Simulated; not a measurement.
Cf I, 98 electrons, occupied as [Hg] 5f10 6p5 7s2 7p1 (not the ground configuration).

Method: scalar-relativistic Kohn-Sham, HCTH/407, spin-polarised, spherical densities, finite nucleus; open shells are filled with parallel spins first (spin-orbit coupling, left out, can overturn this in heavy ions); Fermi nuclear charge, rms radius 5.84 fm (estimated from 0.836 A^(1/3) + 0.57 fm); computed with a radial shooting solver on a logarithmic mesh with Libxc functionals.

Energy parts (eV):
part                       energy
total                  -896030.70
kinetic                1082810.24
electron-nucleus      -2294441.41
Hartree                 330477.43
exchange-correlation    -14876.96

Orbitals (lengths in bohr, moments of r in powers of bohr; r(max) is where P^2 peaks):
| orbital | occ. | eigenvalue (eV) | <r> | r(max) |
|---|---|---|---|---|
| 1s up | 1 | -135455.9 | 0.01240 | 0.007215 |
| 1s down | 1 | -135455.8 | 0.01240 | 0.007215 |
| 2s up | 1 | -25983.47 | 0.05200 | 0.04371 |
| 2s down | 1 | -25983.41 | 0.05200 | 0.04371 |
| 2p up | 3 | -21091.59 | 0.04935 | 0.03806 |
| 2p down | 3 | -21091.52 | 0.04935 | 0.03806 |
| 3s up | 1 | -6699.460 | 0.1343 | 0.1242 |
| 3s down | 1 | -6698.866 | 0.1343 | 0.1242 |
| 3p up | 3 | -5360.661 | 0.1400 | 0.1286 |
| 3p down | 3 | -5360.032 | 0.1400 | 0.1286 |
| 3d up | 5 | -4308.131 | 0.1278 | 0.1054 |
| 3d down | 5 | -4307.620 | 0.1278 | 0.1054 |
| 4s up | 1 | -1773.157 | 0.2888 | 0.2757 |
| 4s down | 1 | -1772.734 | 0.2888 | 0.2757 |
| 4p up | 3 | -1336.455 | 0.3138 | 0.2977 |
| 4p down | 3 | -1336.078 | 0.3138 | 0.2977 |
| 4d up | 5 | -935.5577 | 0.3243 | 0.3001 |
| 4d down | 5 | -935.1367 | 0.3243 | 0.3001 |
| 4f up | 7 | -524.6411 | 0.3150 | 0.2571 |
| 4f down | 7 | -524.0293 | 0.3150 | 0.2572 |
| 5s up | 1 | -409.1015 | 0.5893 | 0.5633 |
| 5s down | 1 | -407.2250 | 0.5884 | 0.5629 |
| 5p up | 3 | -270.0687 | 0.6670 | 0.6294 |
| 5p down | 3 | -267.7092 | 0.6656 | 0.6286 |
| 5d up | 5 | -134.4561 | 0.7728 | 0.7035 |
| 5d down | 5 | -131.6169 | 0.7705 | 0.7019 |
| 6s up | 1 | -63.6039 | 1.290 | 1.184 |
| 6s down | 1 | -60.2343 | 1.298 | 1.184 |
| 6p up | 3 | -30.6728 | 1.609 | 1.428 |
| 6p down | 2 | -27.9572 | 1.638 | 1.438 |
| 5f up | 7 | -11.5742 | 1.142 | 0.8682 |
| 5f down | 3 | -8.4142 | 1.164 | 0.8643 |
| 7s up | 1 | -6.3079 | 3.556 | 3.065 |
| 7s down | 1 | -5.5573 | 3.729 | 3.085 |
| 6d up | 0 | -4.0428 | 2.807 | 2.068 |
| 6d down | 0 | -2.8990 | 3.163 | 2.186 |
| 7p up | 1 | -2.1696 | 5.162 | 4.357 |
| 7p down | 0 | -2.1123 | 5.914 | 6.493 |

The highest occupied level is 7p up at -2.170 eV. The configuration is held as typed, so some empty levels lie below it. The density falls to 0.001 e/bohr^3 at r = 5.46 bohr. The electron density at the nucleus is 1.148e+07 e/bohr^3 (large components only). Spin moment in Bohr magnetons: 6.

The run behind this took 0.6 s of wall time on one thread (processor not recorded).
